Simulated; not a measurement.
Reactions of CH₅GaSe (`C[Se][GaH2]`).

Computed with an electronic-structure code on PBE0-D4/def2-TZVP structures; ΔE is electronic, products minus reactants. CCSD(T)/CBS is the MP2 limit (def2-TZVPP, def2-QZVPP) plus CCSD(T) − MP2 in def2-TZVPP, frozen cores. This one scheme is used for every species. Double bonds are as drawn, so ΔE can hold a change between cis and trans. DFT in def2-TZVPP. Elements past krypton have def2 core potentials. For Ga, Sb, Se outer-core shells are correlated without core-valence functions, which leaves a few kJ/mol of doubt a bond. Scalar relativity is left out up to krypton. One conformer a species, not always the lowest. Close contacts that the SMILES don't draw, and that count in the energies: Ga···S 2.70 Å in `N[SiH](S)[GaH2]`; Ga···S 2.62 Å in `S[CH2][GaH2]`; Ga···N 2.25 Å in `F[SiH2]/N=[CH]/[GaH2]`.

```tsv
reaction	CCSD(T)/CBS(def2) (kJ/mol)
`C[Se][GaH2]` + H₂O → `[OH][GaH2]` + `C[SeH]`	50
`C[Se][GaH2]` + `[OH][SbH2]` → `[GaH2][O][SbH2]` + `C[SeH]`	?
`C[Se][GaH2]` + `N[SiH2]S` → `N[SiH](S)[GaH2]` + `C[SeH]`	99
`C[Se][GaH2]` + silanol → `[SiH3][O][GaH2]` + `C[SeH]`	31
`C[Se][GaH2]` + `N=CCS` → `C[Se]C=N` + `S[CH2][GaH2]`	113
`C[Se][GaH2]` + `C=NC` → `C/N=C\[Se]C` + `[GaH3]`	?
`C[Se][GaH2]` + H₂S → `[SH][GaH2]` + `C[SeH]`	13
`C[Se][GaH2]` + `OC([SiH3])BF` → `C[Se][GaH][F]` + `BC(O)[SiH3]`	?
`C[Se][GaH2]` + `C=N[SiH2]F` → `F[SiH2]/N=[CH]/[GaH2]` + `C[SeH]`	128
`C[Se][GaH2]` + `C=C1C=C1O` → `C=C1C=C1OC` + `[GaH2][SeH]`	34
```

Q: Fill in the missing values. (Best estimate.)

A: The calculation gave: `C[Se][GaH2]` + `[OH][SbH2]` → `[GaH2][O][SbH2]` + `C[SeH]`: +36.6 kJ/mol; `C[Se][GaH2]` + `C=NC` → `C/N=C\[Se]C` + `[GaH3]`: +133.3 kJ/mol; `C[Se][GaH2]` + `OC([SiH3])BF` → `C[Se][GaH][F]` + `BC(O)[SiH3]`: +46.2 kJ/mol.

Largest T1 diagnostic: 0.016, for `[GaH2][O][SbH2]`.

Wall-clock times of runs on species here (3 to 12 atoms): PBE0-D4/def2-TZVPP single point (26 runs), 0.2 to 7 s each on 2 to 4 threads; PBE0-D4/def2-TZVP vibrational analysis (22 runs), 0.8 s to 3.1 min each on 2 to 4 threads, plus one NVIDIA H100 GPU for one of the runs. They ran on various AMD EPYC, Arm Neoverse and Intel Xeon processors (where recorded). Some hosts and some GPUs were shared with other jobs. The program was a development build.
